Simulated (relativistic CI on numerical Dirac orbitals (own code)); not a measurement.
**One change at a time: Mt XXXV**

Base calculation: Dirac-Coulomb-Breit CI, orbitals from a KLI potential per configuration, QED by a radiative potential, unscaled Slater integrals.

CI space (outside the closed core [Kr] 4d10 4f14): 5s2.5p6.5d7, 5s2.5p6.5d6.5f, 5s2.5p5.5d8, 5s2.5p4.5d9, 5s2.5p6.5d6.6s, 5s2.5p6.5d6.5g, 5s.5p6.5d8, 5s2.5p6.5d5.5f.6s, 5s2.5p6.5d6.6p, 5s2.5p6.5d5.6s2, 5p6.5d9, 5s2.5p6.5d6.6d, 5s2.5p6.5d5.6p2, 5s.5p5.5d9, 5s2.5p6.5d6.7s, 5s.5p6.5d7.6s. Levels of other configurations are missing.

Variants: (1) P86 correlation estimate; (2) configuration mixing switched off; (3) only the first 3 configurations. Shifts of the energy above 5s2.5p6.5d7 4F_9/2, in cm⁻¹, for the lowest level and the first level of each name with at least 55 % of one term (blank where a level changes its place among those of its configuration and J or its character, or is not in the variant):

| Level | Base | Δ(1) | Δ(2) | Δ(3) |
| --- | --- | --- | --- | --- |
| 5s2.5p6.5d7 4F_9/2 | 0 | 0 | 0 | 0 |
| 5s2.5p6.5d7 4F_7/2 | 248133 | 0 | -472 | -472 |
| 5s2.5p6.5d7 4P_5/2 | 276100 | +2 | +2391 | +2391 |
| 5s2.5p6.5d7 2H_11/2 | 290704 | 0 | -359 | -359 |
| 5s2.5p6.5d7 2F_7/2 | 304277 | +3 | +3137 | +3137 |
| 5s2.5p6.5d7 2F_5/2 | 310990 | +4 | +4886 | +4886 |
| 5s2.5p6.5d7 2D_3/2 | 355862 | +6 | +8588 | +8588 |
| 5s2.5p6.5d7 4F_5/2 | 514908 | 0 | +487 | +487 |
| 5s2.5p6.5d7 2H_9/2 | 541729 | 0 | -74 | -74 |
| 5s2.5p5.5d8 4G°_11/2 | 1511532 | +885 | +12418 | -4485 |

At this charge energies of transitions that change n are usually good to better than 1 %, and those within a shell (Δn = 0) to a few per cent. Terms inside the open d or f shell come out 10 to 20 % too wide with unscaled integrals.

Ionisation energy from the two ground configurations alone: base 1154.2 eV; P86 correlation estimate 1156.3 eV. The NIST ASD value (theoretical) is 1154 eV.

LS names give the leading component of a level, which can be under half, so a name can repeat, a term be missing and a line seem to break the LS rules.

Run times: 4 timed runs behind this needed 0.63 to 3.8 s of wall time each, on one thread (processor not recorded).
